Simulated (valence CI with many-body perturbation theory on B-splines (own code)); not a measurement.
## E1 transitions of Cn⁹⁸⁺

Method: valence CI with perturbative core correlation (CI+MBPT): four valence electrons over a frozen Dirac-Fock core [Ne], a basis of 11 s, 11 p, 10 d, 8 f, 5 g, 2 h functions for each j, with the one-electron correlation potential Σ1, the two-electron term Σ2, the three-electron term Σ3, Breit, model QED; selected CI, second order for the rest, scaled by the run's own slope (own B-spline code, finite nucleus).

The last digits are not significant, and no measured levels were compared; by estimate large intervals hold to a few tenths of a per cent, small ones and those within an open d or f shell to about a per cent. Among the levels kept, up to 890 cm⁻¹ of a level comes from second order outside the variational space, and about a tenth of that is noise between levels of different J, which matters for small intervals. The start configuration was taken from a lighter ion of the sequence.

Lines 1 to 50 of 546 in falling wavelength, among levels below 84708 × 10³ cm⁻¹, chosen from the strongest by gf and those to the six lowest levels. Wavelengths and rates use the calculated energies. Electric multipoles are in the length gauge, E1 and E2 with the static RPA response of the core. Weak lines are less certain than strong ones. Lines between different terms over intervals too small for the method are left out, as are lines whose strength nearly cancels. Where a level lies close to another of its J and parity, the split of strength between their lines is uncertain. The highest levels of a list are the least certain.

Levels are named by their leading jj configuration (3d3/2^4 stands for four electrons in 3d with j = 3/2), which in mixed levels can hold well under half, so a name can repeat and another be missing. Letters in brackets count levels of one name in rising energy.

```
λ vac (nm)                           Upper                           Lower   A (s⁻¹)  S (a.u.)
     4.020      (3s 3p1/2 3p3/2 3d5/2) J=5          (3s^2 3p3/2 3d5/2) J=4  5.00e+10  1.76e-02
     4.003          (3s 3p1/2 3d5/2^2) J=5              (3s^2 3d5/2^2) J=4  6.28e+10  2.19e-02
     3.919      (3s 3p1/2 3d5/2^2) J=3 [a]              (3s^2 3d5/2^2) J=2  6.07e+10  1.26e-02
     3.899          (3s 3p1/2^2 3p3/2) J=2          (3s^2 3p1/2 3p3/2) J=2  3.31e+10  4.84e-03
     3.749          (3s 3p1/2^2 3p3/2) J=2          (3s^2 3p1/2 3p3/2) J=1  4.66e+10  6.07e-03
     3.734          (3s 3p1/2^2 3d5/2) J=3          (3s^2 3p1/2 3d5/2) J=2  6.96e+10  1.25e-02
     3.646      (3s 3p1/2 3d5/2^2) J=4 [b]              (3s^2 3d5/2^2) J=4  5.46e+10  1.17e-02
     3.643          (3s 3p1/2^2 3d3/2) J=1          (3s^2 3p1/2 3d3/2) J=2  8.91e+10  6.38e-03
     3.619      (3s 3p1/2 3d5/2^2) J=3 [b]              (3s^2 3d5/2^2) J=4  7.18e+10  1.18e-02
     3.586           (3p1/2^2 3d5/2^2) J=4      (3s 3p1/2 3d5/2^2) J=3 [b]  9.62e+10  1.97e-02
     3.573          (3s 3p1/2^2 3d3/2) J=1          (3s 3p1/2^2 3p3/2) J=1  3.89e+10  2.63e-03
     3.560           (3p1/2^2 3d5/2^2) J=4      (3s 3p1/2 3d5/2^2) J=4 [b]  8.26e+10  1.66e-02
     3.508          (3s 3p1/2^2 3p3/2) J=1          (3s^2 3p1/2 3p3/2) J=2  9.88e+10  6.32e-03
     3.504          (3s 3p1/2^2 3d5/2) J=2          (3s^2 3p1/2 3d5/2) J=3  1.05e+11  1.11e-02
     3.499          (3s 3p1/2^2 3d3/2) J=2          (3s^2 3p1/2 3d3/2) J=2  8.02e+10  8.48e-03
     3.490       (3p1/2^2 3d3/2 3d5/2) J=3  (3s 3p1/2 3d3/2 3d5/2) J=3 [b]  7.90e+10  1.16e-02
     3.488           (3p1/2^2 3d5/2^2) J=2      (3s 3p1/2 3d5/2^2) J=2 [b]  1.11e+11  1.17e-02
     3.444          (3s^2 3p1/2 3d3/2) J=2          (3s^2 3p1/2 3p3/2) J=2  3.30e+10  3.33e-03
     3.434          (3s 3p1/2^2 3d3/2) J=2          (3s 3p1/2^2 3p3/2) J=1  2.86e+10  2.86e-03
     3.413  (3s 3p1/2 3p3/2 3d5/2) J=3 [c]          (3s^2 3p3/2 3d5/2) J=4  7.74e+10  1.06e-02
     3.404       (3p1/2^2 3p3/2 3d5/2) J=3  (3s 3p1/2 3p3/2 3d5/2) J=4 [c]  8.04e+10  1.10e-02
     3.387          (3s 3p1/2^2 3p3/2) J=1          (3s^2 3p1/2 3p3/2) J=1  4.26e+10  2.45e-03
     3.346      (3s 3p3/2 3d3/2^2) J=3 [a]          (3s 3p3/2^2 3d3/2) J=4  1.27e+11  1.64e-02
     3.331       (3p1/2^2 3d3/2 3d5/2) J=4  (3s 3p1/2 3d3/2 3d5/2) J=4 [c]  7.92e+10  1.30e-02
     3.331           (3p1/2^2 3d5/2^2) J=2      (3s 3p1/2 3d5/2^2) J=3 [a]  1.74e+11  1.59e-02
     3.319       (3p1/2^2 3p3/2 3d5/2) J=2  (3s 3p1/2 3p3/2 3d5/2) J=3 [b]  1.45e+11  1.31e-02
     3.315          (3s 3p1/2 3d3/2^2) J=3      (3s 3p1/2 3p3/2 3d3/2) J=4  1.11e+11  1.39e-02
     3.314           (3p1/2^2 3d3/2^2) J=2          (3s 3p1/2 3d3/2^2) J=3  1.82e+11  1.64e-02
     3.308   (3p1/2 3p3/2 3d3/2^2) J=3 [b]          (3s 3p3/2 3d3/2^2) J=4  1.12e+11  1.40e-02
     3.308           (3p1/2^2 3p3/2^2) J=2          (3s 3p1/2 3p3/2^2) J=3  1.65e+11  1.47e-02
     3.275           (3p1/2^2 3d5/2^2) J=4          (3s 3p1/2 3d5/2^2) J=5  1.63e+11  2.54e-02
     3.264       (3p1/2^2 3d3/2 3d5/2) J=4      (3s 3p1/2 3d3/2 3d5/2) J=5  1.64e+11  2.54e-02
     3.251   (3p1/2 3p3/2 3d3/2^2) J=2 [b]      (3s 3p3/2 3d3/2^2) J=3 [a]  1.40e+11  1.19e-02
     3.242          (3s 3p1/2^2 3d3/2) J=1          (3s 3p1/2^2 3p3/2) J=2  1.95e+10  9.82e-04
     3.225       (3p1/2^2 3d3/2 3d5/2) J=3  (3s 3p1/2 3d3/2 3d5/2) J=4 [b]  1.58e+11  1.83e-02
     3.182  (3s 3p1/2 3d3/2 3d5/2) J=4 [b]      (3s 3p1/2 3p3/2 3d5/2) J=5  9.73e+10  1.39e-02
     3.127          (3s 3p1/2^2 3d3/2) J=2          (3s 3p1/2^2 3p3/2) J=2  1.84e+10  1.39e-03
     2.725          (3s^2 3p1/2 3d3/2) J=1          (3s^2 3p1/2 3p3/2) J=2  2.68e+10  8.05e-04
     2.651          (3s^2 3p1/2 3d3/2) J=1          (3s^2 3p1/2 3p3/2) J=1  3.43e+09  9.45e-05
     1.457           (3p1/2^2 3d5/2^2) J=4  (3s 3p1/2 3d3/2 3d5/2) J=3 [d]  4.57e+11  6.28e-03
     1.443      (3s 3p1/2 3d5/2^2) J=4 [b]          (3s^2 3d3/2 3d5/2) J=3  8.73e+11  1.17e-02
     1.419  (3s 3p1/2 3d3/2 3d5/2) J=3 [d]              (3s^2 3d3/2^2) J=2  9.97e+11  9.83e-03
     1.403           (3p1/2^2 3d5/2^2) J=4  (3s 3p1/2 3d3/2 3d5/2) J=3 [c]  5.64e+11  6.92e-03
     1.373      (3s 3p1/2 3d5/2^2) J=3 [b]  (3s 3p1/2 3p3/2 3d5/2) J=2 [d]  1.99e+12  1.78e-02
     1.360  (3s 3p1/2 3d3/2 3d5/2) J=4 [c]  (3s 3p1/2 3p3/2 3d3/2) J=3 [c]  9.00e+11  1.00e-02
     1.359          (3s 3p1/2^2 3d5/2) J=3          (3s^2 3p1/2 3d3/2) J=2  7.04e+10  6.10e-04
     1.356      (3s 3p1/2 3d5/2^2) J=4 [a]  (3s 3p1/2 3p3/2 3d5/2) J=3 [b]  3.95e+11  4.37e-03
     1.352      (3s 3p1/2 3d5/2^2) J=3 [a]  (3s 3p1/2 3p3/2 3d5/2) J=2 [c]  6.52e+11  5.56e-03
     1.351          (3s 3p1/2 3d5/2^2) J=5  (3s 3p1/2 3p3/2 3d5/2) J=4 [c]  1.74e+12  2.34e-02
     1.350  (3s 3p1/2 3d3/2 3d5/2) J=3 [b]  (3s 3p1/2 3p3/2 3d3/2) J=3 [b]  5.69e+11  4.83e-03
```

Time and hardware: the calculation behind this took 2.2 min of wall time on one thread of Arm Neoverse V2. The host was shared, so the time is rough.
